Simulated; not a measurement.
Values are calculated unless marked as measured or tabulated.
All-electron atom: Ce VII in [Kr] 4d10 5s2 5p4. Level of theory: scalar-relativistic Kohn-Sham, SCAN, spin-polarised, spherical densities, finite nucleus; open shells are filled with parallel spins first (spin-orbit coupling, left out, can overturn this in heavy ions); meta-GGA in the generalised Kohn-Sham scheme; Fermi nuclear charge, rms radius 4.8771 fm (a radial shooting solver on a logarithmic mesh with Libxc functionals).

Unscreened Slater integrals over Kohn-Sham orbitals (hartree). They are taken over the spin-up orbitals.

F0(5p,5p): 0.57440
F2(5p,5p): 0.31441
F0(5p,5s): 0.60016
G1(5p,5s): 0.41042
F0(5p,4d): 0.70534
F2(5p,4d): 0.21992
G1(5p,4d): 0.064759
G3(5p,4d): 0.063822
F0(5s,5s): 0.63140
F0(5s,4d): 0.76320
G2(5s,4d): 0.088631
F0(4d,4d): 1.2248
F2(4d,4d): 0.62514
F4(4d,4d): 0.41881

Derived for the open shells (J is the average intra-shell exchange parameter used in DFT+U). 5p: J = F2/5 = 0.06288 hartree.

The calculation behind this took 0.31 s (wall time) on one thread (processor not recorded).
